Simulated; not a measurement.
A set of 12 reactions (redistribution), with CCSD(T)/CBS values in kJ/mol:

| reaction | ΔE |
| --- | --- |
| `OB(O)O[SiH3]` + `[F][Nb]([F])([F])([F])[Cl]` → `OB(Cl)O[SiH3]` + `[OH][Nb]([F])([F])([F])[F]` | 47.4 |
| `[O]1[SiH2][SnH2]1` + `[NH2][Ge]([F])([F])[F]` → `N[SiH]1[O][SnH2]1` + `[F][GeH]([F])[F]` | -60.3 |
| `CCO[SiH2]P` + `N[SiH2][SeH]` → `CCO[SiH2]N` + `P[SiH2][SeH]` | -14.1 |
| `[CH3][K]` + `CO[SiH2]Cl` → `[Cl][K]` + `CO[SiH2]C` | -205.7 |
| `C[Si](N)(O)[SiH3]` + `[SiH3][O][In]([SH])[Cl]` → `C[Si](O)([SiH3])S` + `[NH2][In]([Cl])[O][SiH3]` | 66.5 |
| `B[O][AlH][NH2]` + `[SiH3][Al]([Cl])[Cl]` → `[NH2][AlH][SiH3]` + `B[O][Al]([Cl])[Cl]` | 14.5 |
| `B[SiH2]C=N` + `C[SiH](F)[SiH2]N` → `B[SiH2][SiH](C)F` + `N=C[SiH2]N` | -23.0 |
| `B[SiH2]C=N` + `N[SiH2][SeH]` → `N=C[SiH2][SiH2]N` + `B[SeH]` | -50.6 |
| `B[CH2][SnH3]` + `C#CCBCC` → `BCBCC#C` + `C[CH2][SnH3]` | 22.4 |
| `OB(Cl)C[SiH3]` + `C=C[Si](N)(O)[SiH3]` → `C=C[Si](O)([SiH3])[SiH3]` + `NCB(O)Cl` | 175.8 |
| `BCO[SiH3]` + `C=[C]([AlH2])S` → `B[C](=C)[AlH2]` + `[SiH3]OCS` | -2.1 |
| `B[CH2][SnH3]` + `B[SiH](Cl)BN` → `B[SiH](Cl)[SnH3]` + `BCBN` | -33.4 |

Program: an electronic-structure code. Geometries: PBE0-D4/def2-TZVP. ΔE: electronic, gas phase. CBS: MP2 limit from def2 TZ/QZ plus the TZ coupled-cluster correction, frozen cores. Functionals use def2-TZVPP. B3LYP here is the variant with VWN-RPA as its local correlation; programs differ in this. def2 core potentials past Kr. For Ge, In, K, Nb, Se, Sn outer-core shells are correlated without core-valence functions, which leaves a few kJ/mol of doubt a bond. Scalar relativity is left out up to krypton. Each species was taken in one conformer, which may not be the lowest.

(1) Give the mean, mean absolute and largest difference (level minus CCSD(T)/CBS, kJ/mol) for: r2SCAN-D4, PBE0-D4, ωB97X-V, ωB97M-V, B2PLYP, B3LYP, MP2/def2-TZVPP, SCS-MP2/def2-TZVPP, CCSD(T)/def2-TZVPP, HF/def2-QZVPP, MP2/def2-QZVPP, SCS-MP2/def2-QZVPP, HF/CBS(def2), CCSD/CBS(def2). (Best estimate.)

The largest T1 diagnostic in the set is 0.020, for `[F][Nb]([F])([F])([F])[Cl]` (customary mark 0.02).

CCSD(T)/CBS is a level of theory with its own doubt, and the functionals carry their triple-zeta basis error, so these figures describe this set and don't rank the functionals.

## Answers

(1) The calculation gave: 
```
             level  mean  mean absolute  largest
         r2SCAN-D4  -3.3            6.0    -24.4
           PBE0-D4  -4.2            5.9    -24.4
           ωB97X-V  -0.5            2.9      7.0
           ωB97M-V  -0.2            3.2     -6.9
            B2PLYP   1.2            2.0      6.2
             B3LYP   1.6            4.1     -7.3
    MP2/def2-TZVPP  -0.4            3.2     10.4
SCS-MP2/def2-TZVPP   1.9            2.5      8.3
CCSD(T)/def2-TZVPP   0.2            2.1      6.2
     HF/def2-QZVPP  10.9           17.4     64.5
    MP2/def2-QZVPP  -0.5            3.1     11.9
SCS-MP2/def2-QZVPP   1.9            2.6      9.6
      HF/CBS(def2)  11.0           17.5     64.5
    CCSD/CBS(def2)   1.8            3.1     12.7
```

Wall-clock times of runs on species here (2 to 16 atoms): PBE0-D4/def2-TZVPP single point (45 runs), 0.91 to 16 s each on 2 to 4 threads, plus one NVIDIA H100 GPU for 3 of the runs; wB97X-V/def2-TZVPP single point (45 runs), 2 to 31 s each on 2 to 4 threads, plus one NVIDIA H100 GPU for 3 of the runs; wB97M-V/def2-TZVPP single point (45 runs), 2.7 to 45 s each on 2 to 4 threads, plus one NVIDIA H100 GPU for 3 of the runs; MP2/def2-QZVPP single point (42 runs), 3.7 to 96 s each on 2 to 4 threads, plus one NVIDIA H100 GPU for 4 of the runs; PBE0-D4/def2-TZVP relaxation (45 runs), 3.2 s to 3.4 min each on 2 to 4 threads, plus one NVIDIA H100 GPU for 4 of the runs; PBE0-D4/def2-TZVP vibrational analysis (36 runs), 13 s to 5.3 min each on 2 to 4 threads, plus one NVIDIA H100 GPU for one of the runs. They ran on various AMD EPYC, Arm Neoverse and Intel Xeon processors (where recorded). Some hosts and some GPUs were shared with other jobs. The program was a development build.
